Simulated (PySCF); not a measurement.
MBr for M along the sixth-period p block

HF with triple-zeta basis sets in PySCF, for the lowest determinant that a PBE0 search found; no spin–orbit coupling. De refers to high-spin ground-configuration atoms. A positive dipole means M(−)Br(+).

```tsv
M	basis	reference	state (unpaired electrons)	Re (Å)	ωe (cm⁻¹)	De (eV)	μ (D)
Tl	x2c-TZVPPall	RHF	singlet (closed shell)	2.682	181	2.91	-5.18
Pb	def2-TZVPP	UHF	doublet (π ↑)	2.644	204	2.18	-4.31
Bi	def2-TZVPP	UHF	triplet (π ↑↑)	2.612	221	1.34	-3.57
At	x2c-TZVPPall	RHF	singlet (closed shell)	2.557	259	0.65	-1.60
```

**Question.** By what factor does the well depth vary along the series?

**Answer.** At HF it runs from 0.65 eV (AtBr) to 2.91 eV (TlBr), a factor of 4.48.

The rows differ in basis set, which adds steps of its own.

Relativity is treated differently too: Tl spin-free X2C; Pb scalar-relativistic core potentials; Bi scalar-relativistic core potentials; At spin-free X2C.

The state changes along the series, so neighbouring rows are not always alike in their bonding.

Spin–orbit coupling is left out, which matters for elements this heavy, above all for dissociation energies. Where the molecule has an RHF reference, its open-shell atoms are computed with UHF. Hartree–Fock leaves out correlation, which carries a large part of most bond energies and some tenths to 1 eV of ionisation energies. States were picked by a PBE0 search and need not be the measured ground states.
